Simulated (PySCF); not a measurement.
Identify the unknown among the candidates.

All candidates are C5H9NO2.

- Dipole: 4.00 D [wB97X-D/def2-SVPD]
- Rotational structure: rotational constants A, B, C: 4.057, 1.553, 1.501 GHz [PBE0-D3(BJ)/def2-SVP]
- Polarisability: 72.3 au [wB97X-D/def2-SVPD]
- UV, strongest line: among the 6 lowest singlet transitions: S3 at 7.09 eV (175 nm, f = 0.158) [TDDFT wB97X-D/def2-SVPD]
- UV, first state: lowest singlet excitation: 4.35 eV (285 nm, f = 0.000) [TDDFT wB97X-D/def2-SVPD]

The electronic properties come from PySCF, for the isolated species, density fitting. Levels stand in brackets. One conformer (not necessarily the lowest) at the PBE0-D3(BJ)/def2-SVP geometry, without solvent, vibrations or thermal averaging.

Problem. Which candidate is it?
A. `O=[N+]([O-])C1CCCC1`
B. `O=CN1CCOCC1`
C. `COC[C@@H](C#N)OC`

Solution. A. It is `O=[N+]([O-])C1CCCC1`. Numbering: `[O:1]=[N+:2]([O-:3])[CH:4]1[CH2:5][CH2:6][CH2:7][CH2:8]1`. The optimised geometry has point group C1 and is an asymmetric top.

The others, at the same levels:
- `O=CN1CCOCC1` fails: its computed lowest singlet excitation is 5.79 eV (214 nm, f = 0.001) (against 4.35 eV), strongest line among the 6 lowest singlet transitions is S2 at 6.80 eV (182 nm, f = 0.227) (against S3 at 7.09 eV) and rotational constant A is 4.252 GHz (against 4.057 GHz).
- `COC[C@@H](C#N)OC` fails: its computed lowest singlet excitation is 7.40 eV (168 nm, f = 0.004) (against 4.35 eV), strongest line among the 6 lowest singlet transitions is S2 at 7.49 eV (166 nm, f = 0.014) (against S3 at 7.09 eV) and static isotropic polarisability is 74.2 au (against 72.3 au).

Each candidate is one conformer, not necessarily the lowest. The conformers computed, where there is a choice (atom-mapped SMILES and torsion angles):
- `[CH3:1][O:2][CH2:3][C@@H:4]([C:5]#[N:6])[O:7][CH3:8]`: C1–O2–C3–C4 -173°, O2–C3–C4–C5 63°, C3–C4–O7–C8 172°

The conformers of `O=[N+]([O-])C1CCCC1` and `O=CN1CCOCC1` aren't listed.

Wall-clock times with 17 atoms in the input: TDDFT wB97X-D/def2-SVPD (3 runs), 48 s to 2.4 min each; PBE0-D3(BJ)/def2-SVP geometry optimisation (2 runs), 70 s to 2.2 min each. They ran on one thread of AMD EPYC 7B13 or Arm Neoverse V1 (where recorded). The times give a sense of scale, and aren't a controlled comparison. Some hosts were shared with other jobs, which can slow a run.
